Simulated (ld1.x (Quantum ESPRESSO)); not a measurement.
**Plane-wave convergence, TM potential for bismuth**

bismuth (Bi), norm-conserving Troullier–Martins (Kleinman–Bylander form), made with ld1.x (Quantum ESPRESSO) 7.5 (PBE, scalar-relativistic). Core [Xe] 4f14, reference 5d10 6s2 6p3. Waves: 6p (bound): rc 2.40 bohr; 5d (bound): rc 1.65 bohr; 6s (bound): rc 1.60 bohr. Local part: the s channel. Core correction: a·sin(br)/r model core inside 1.55 bohr.

The pseudo-atom Hamiltonian at the reference potential is diagonalised in spherical Bessel functions j_l(qr) that vanish at 20 bohr, with q² up to the cutoff. All-electron valence levels (Ry): 6p -0.3359, 5d -1.9905, 6s -1.0640.

Q: How do the lowest levels (Ry) of each channel move with the cutoff, and are there ghosts?

A:

```tsv
cutoff (Ry)	p #1	p #2	d #1	d #2	s #1	s #2	f #1	Σ f·Δε (mRy)
8	-0.3259	0.0229	-0.1426	0.0620	-1.0063	-0.0431	0.1073	18625.2
12	-0.3345	0.0222	-0.4184	0.0562	-1.0147	-0.0438	0.1073	15824.1
18	-0.3354	0.0221	-0.9935	0.0521	-1.0309	-0.0450	0.1073	10038.4
25	-0.3358	0.0221	-1.4906	0.0502	-1.0511	-0.0466	0.1073	5025.0
35	-0.3359	0.0221	-1.8928	0.0492	-1.0583	-0.0472	0.1073	988.2
40	-0.3359	0.0221	-1.9573	0.0491	-1.0587	-0.0473	0.1073	342.8
50	-0.3359	0.0221	-1.9872	0.0491	-1.0617	-0.0474	0.1073	37.9
60	-0.3359	0.0221	-1.9902	0.0491	-1.0631	-0.0476	0.1073	5.5
80	-0.3359	0.0221	-1.9903	0.0491	-1.0633	-0.0476	0.1073	3.2
100	-0.3359	0.0221	-1.9905	0.0491	-1.0638	-0.0476	0.1073	0.8
120	-0.3359	0.0221	-1.9905	0.0491	-1.0639	-0.0476	0.1073	0.3
400	-0.3359	0.0221	-1.9905	0.0491	-1.0640	-0.0476	0.1073	0.0
```

Result: no extra level below or beside the all-electron valence levels (p, d, s, f tested); 10 mRy is reached at 60 Ry and 1 mRy at 100 Ry.

The calculation behind this took 1.7 s on one thread (processor not recorded).
